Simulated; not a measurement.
System: C$_{6}$H$_{11}$, net charge -1, singlet state. It need not be the lowest isomer of its formula. Whether it binds its extra electron was not tested at this geometry. 
Coordinates optimised at B3LYP-D3(BJ)/def2-TZVP:
```xyz
17

C      2.6337     0.0026    -0.5250
C      1.1417     0.3149    -0.6315
C      0.2966    -0.3894     0.4361
C     -1.1920    -0.0733     0.3304
C     -1.6163     1.0409     1.0479
C     -1.9206    -0.9113    -0.5080
H      3.0307     0.3076     0.4488
H      3.2177     0.5152    -1.2967
H      2.8188    -1.0717    -0.6277
H      0.7676     0.0219    -1.6160
H      0.9781     1.3924    -0.5447
H      0.4512    -1.4715     0.3466
H      0.6668    -0.0947     1.4256
H     -2.6392     1.3994     0.9958
H     -0.9281     1.5928     1.6780
H     -1.4492    -1.7558    -0.9979
H     -2.9730    -0.7424    -0.7117
```
Charge -1, spin multiplicity 1.

Basis-set convergence of Hartree-Fock and CCSD(T) correlation energies (hartree) with the program. Cores are frozen in the correlated levels unless marked. No spin-orbit coupling. Non-relativistic. This anion needs diffuse functions, which these sets lack.

| basis | functions | E(HF) | E(corr, CCSD(T)) |
|---|---|---|---|
| cc-pVDZ | 139 | -233.53202 | -0.96426 |
| cc-pVTZ | 334 | -233.60354 | -1.15585 |
| cc-pVQZ | 660 | [?] | [?] |

**Question.** Some entries are withheld; supply them.

**Answer.** 
- cc-pVQZ, E(HF): -233.62164
- cc-pVQZ, E(corr, CCSD(T)): -1.21258
